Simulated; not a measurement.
CH6ClPSi, SMILES `P[SiH2]CCl` at its PBE0-D4/def2-TZVP geometry, where that method's forces vanish. Charge 0, multiplicity 1.

```csv
atom,x (Å),y (Å),z (Å)
P1,-0.2374,2.1169,-0.4652
Si2,0.0201,0.3196,0.8586
C3,0.2200,-1.3128,-0.0700
Cl4,-1.2315,-1.6581,-1.0482
H5,-1.1629,1.4544,-1.3149
H6,0.8837,1.7830,-1.2734
H7,-1.1616,0.2112,1.7513
H8,1.2434,0.5216,1.6843
H9,1.0751,-1.2911,-0.7464
H10,0.3510,-2.1447,0.6239
```

Problem. For each bond, give half the difference of the two atoms' forces along it (eV/Å; positive pushes the atoms apart) under PBE-D4, r2SCAN-D4, B3LYP-D4, ωB97M-V in def2-TZVPP. (Estimate.)

Solution. Computed: 
```json
{"bond": "P1–Si2", "length (Å)": "2.247", "PBE-D4": "0.06", "r2SCAN-D4": "0.03", "B3LYP-D4": "0.14", "ωB97M-V": "0.05"}
{"bond": "P1–H5", "length (Å)": "1.420", "PBE-D4": "0.22", "r2SCAN-D4": "0.01", "B3LYP-D4": "-0.06", "ωB97M-V": "-0.12"}
{"bond": "P1–H6", "length (Å)": "1.422", "PBE-D4": "0.21", "r2SCAN-D4": "0.01", "B3LYP-D4": "-0.05", "ωB97M-V": "-0.11"}
{"bond": "Si2–C3", "length (Å)": "1.889", "PBE-D4": "-0.03", "r2SCAN-D4": "-0.02", "B3LYP-D4": "0.03", "ωB97M-V": "0.01"}
{"bond": "Si2–H7", "length (Å)": "1.485", "PBE-D4": "0.09", "r2SCAN-D4": "-0.03", "B3LYP-D4": "-0.11", "ωB97M-V": "-0.12"}
{"bond": "Si2–H8", "length (Å)": "1.490", "PBE-D4": "0.08", "r2SCAN-D4": "-0.02", "B3LYP-D4": "-0.13", "ωB97M-V": "-0.12"}
{"bond": "C3–Cl4", "length (Å)": "1.784", "PBE-D4": "0.23", "r2SCAN-D4": "0.27", "B3LYP-D4": "0.41", "ωB97M-V": "0.19"}
{"bond": "C3–H9", "length (Å)": "1.090", "PBE-D4": "0.11", "r2SCAN-D4": "-0.05", "B3LYP-D4": "-0.12", "ωB97M-V": "-0.09"}
{"bond": "C3–H10", "length (Å)": "1.091", "PBE-D4": "0.10", "r2SCAN-D4": "-0.05", "B3LYP-D4": "-0.13", "ωB97M-V": "-0.10"}
```

B3LYP here is the variant with VWN-RPA as its local correlation; programs differ in this.

Wall-clock times of runs on this molecule (10 atoms): PBE-D4/def2-TZVPP single point, 4.2 s; PBE0-D4/def2-TZVPP single point, 5 s; B3LYP-D4/def2-TZVPP single point, 8.5 s; B97M-V/def2-TZVPP single point, 17 s; PBE0-D4/def2-TZVP relaxation, 44 s; PBE0-D4/def2-TZVP vibrational analysis, 3.4 min. They ran on 2 threads of Arm Neoverse V1. The hosts were shared, and the program was a development build.
